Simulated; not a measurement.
Species: Og. Configuration: [Rn] 5f14 6d10 7s2 7p4 6f2 (a chosen configuration; the ground configuration is not known). Calculated with a radial shooting solver on a logarithmic mesh with Libxc functionals: scalar-relativistic Kohn-Sham, PBE, spin-unpolarised, spherical densities, point nucleus.

X-ray form factor f0, the Fourier transform of the density (f0(0) = 118):

sin(theta)/lambda (1/angstrom),f0 (electrons)
0.05,115.060
0.1,111.141
0.15,106.109
0.2,100.636
0.25,95.236
0.3,90.121
0.4,80.911
0.5,73.013
0.6,66.288
0.8,55.627
1,47.617
1.25,40.184
1.5,34.758
2,26.983

The run behind this took 0.32 s (wall time) on one thread (processor not recorded).
